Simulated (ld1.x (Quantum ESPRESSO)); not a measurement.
# PBEsol ultrasoft dataset for tellurium (Te), scalar-relativistic all-electron reference.

ld1.x (Quantum ESPRESSO) 7.5 input, shortened:

```
&input
   title='Te', zed=52., rel=1, dft='PBESOL', iswitch=3,
   config='[Kr] 4d10 5s1.5 5p4.5'
 /
 &inputp
   pseudotype=3, tm=.true., lloc=-1, rcloc=1.05,
   nlcc=.true., new_core_ps=.true., rcore=0.80,
   which_augfun='PSQ', rmatch_augfun_nc=.true.
 /
6
5S  1  0   1.50   0.00  1.65  1.85  0.0
5S  1  0   0.00  -0.15  1.65  1.85  0.0
5P  2  1   4.50   0.00  1.45  1.95  0.0
5P  2  1   0.00   0.50  1.45  1.95  0.0
4D  3  2  10.00   0.00  1.15  1.25  0.0
4D  3  2   0.00  -2.75  1.15  1.25  0.0
 &test
   configts(1)='4d10 5s1.5 5p4.5'
 /
```

What the tests gave:

| Property | Result |
| --- | --- |
| Cutoffs needed | 100 Ry and 160 Ry (the cutoffs (Ry, on a coarse ladder) from which the occupation-weighted sum of valence levels, in a spherical-Bessel basis at the reference potential, stays within 10 and 1 mRy of its value at 400 Ry) |
| Ghost test | ghost states, extra bound levels that the all-electron valence spectrum of the same l lacks: s at -486.4 eV, p at -112.6 eV; a true bound ghost makes a file unfit for plane-wave use (spherical-Bessel basis up to 400 Ry, 20 bohr box) |
| Largest excitation error | -137 meV (all-electron minus pseudo) for 4d9 5s2 5p4, out of 7 test configurations |
| Lowest eigenvalue of the overlap operator | 0.22 (s channel) |
| Density cutoff estimated by the generator | 317 Ry |

Generation and tests took about 1.8 s on one core of a shared server CPU.
